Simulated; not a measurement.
Geometry optimisation, RKS CAM-B3LYP-D4/def2-SVP.

The input (input.yaml):

```yaml
crystal:
  periodic: [false, false, false]
  atoms:
    - { symbol: Sn, position_ang: [0.0, 0.0, 0.0] }
    - { symbol: H, position_ang: [0.923, 0.0, 1.7063] }
    - { symbol: Cl, position_ang: [2.5085, 0.0, 0.7209] }
    - { symbol: O, position_ang: [-0.9232, 1.5994, -0.6527] }
    - { symbol: H, position_ang: [-1.881, 1.3686, -0.8751] }
    - { symbol: Cl, position_ang: [-1.1351, -1.9666, -0.8025] }
basis:
  gaussian: { orbitals: def2-SVP }
hamiltonian:
  xc: cam_b3lyp
  dispersion: d4
relax:
  f_tol: 0.15
  max_steps: 25
  restrain:
    - { distance: [1, 2], at: 1.37, k: 30.0 }
    - { distance: [0, 1], at: 2.94, k: 30.0 }
    - { distance: [0, 2], at: 3.61, k: 30.0 }
```

Launched with:

```bash
$ dft run input.yaml --threads 2 --pin off --max-ram 3072MiB --backend cpu --events-out ev --progress --plain --runs-dir out
```

**Question.** Where does it end, and by what steps?

**Answer.** The run converged. The restraints hold the end off the free minimum. After 19 steps the energy has fallen by 2.483 eV (the restraints' own energy left out); Sn1 moved furthest, 1.09 Å. Parted: Sn1–H2 (1.94 → 2.95 Å), Sn1–Cl3 (2.61 → 3.61 Å). Joined: H2–Cl3 (1.87 → 1.33 Å).

```
step  energy less start (eV)  largest force component (eV/Å)  accepted
   0                  0.0000                           2.578       yes
   1                  0.4818                           3.534       yes
   2                  0.5669                           4.551       yes
   3                 -0.1791                           4.888       yes
   4                 -1.4583                           2.474       yes
   5                 -2.0937                           1.582       yes
   6                 -2.2610                           1.599       yes
   7                 -2.2867                           1.858       yes
   8                 -2.4217                           1.043       yes
   9                 -2.4350                           1.033       yes
  10                 -2.4335                           1.129       yes
  11                 -2.4550                           1.053       yes
  12                 -2.4581                           1.040       yes
  13                 -2.4602                           1.029       yes
  14                 -2.4442                           1.155        no
  15                 -2.4697                           1.021       yes
  16                 -2.4734                           1.026       yes
  17                 -2.4759                           1.027       yes
  18                 -2.4797                           0.996       yes
  19                 -2.4833                           0.965       yes
```

```xyz
6
Properties=species:S:1:pos:R:3
Sn -0.897 -0.103 0.614
H 1.823 -0.033 1.744
Cl 2.703 0.057 0.748
O -1.366 1.486 -0.467
H -1.558 1.307 -1.401
Cl -1.212 -1.713 -1.140
```

Run time: 97 s on 2 threads of Intel(R) Xeon(R) Platinum 8259CL CPU @ 2.50GHz (Skylake/Cascade Lake) (shared host), peak memory 0.24 GiB.
